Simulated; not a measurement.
Values are calculated unless marked as measured or tabulated.
Species: neutral einsteinium. Configuration: [Rn] 5f11 7s2.

Level of theory: scalar-relativistic Kohn-Sham, LDA (Slater exchange, Perdew-Wang correlation), spin-unpolarised, spherical densities, finite nucleus; Fermi nuclear charge, rms radius 5.85 fm (estimated from 0.836 A^(1/3) + 0.57 fm); hard spherical wall at 2 bohr (a radial shooting solver on a logarithmic mesh with Libxc functionals).

Energy parts (eV):
part                       energy
total                  -918471.27
kinetic                1119182.27
electron-nucleus      -2369733.61
Hartree                 346495.65
exchange-correlation    -14415.58

Orbitals (lengths in bohr, moments of r in powers of bohr):
orbital  occ.  eigenvalue (eV)       <r^4>
1s          2        -138794.0   1.315e-07
2s          2        -26639.56  0.00001732
2p          6        -21508.04  0.00001708
3s          2        -6814.844   0.0006094
3p          6        -5414.236   0.0007716
3d         10        -4330.351   0.0006023
4s          2        -1744.371     0.01190
4p          6        -1288.576     0.01723
4d         10        -876.4011     0.02125
4f         14        -456.1337     0.02205
5s          2        -339.9476      0.2013
5p          6        -195.9103      0.3522
5d         10         -58.8761      0.6977
6s          2           7.7150       2.661
6p          6          52.3995       3.347
5f         11          65.5253       1.704
6d          0         110.1521       3.835
6f          0         189.8374       3.671
7s          2         195.2342       4.108
7p          0         255.4765       4.017

The highest occupied level is 7s at 195.23 eV. The configuration is held as typed, so some empty levels lie below it. The electron density at the nucleus is 1.251e+07 e/bohr^3 (large components only). The density falls to 0.001 e/bohr^3 at r = 1.98 bohr. The pressure on the wall is 34100 GPa. Summed over all electrons, <r^2> = 43.04 bohr^2, which gives a Langevin (diamagnetic) susceptibility term of -34.1 x 10^-6 cm^3/mol.

Run time: the run behind this needed 0.2 s on one thread (processor not recorded).
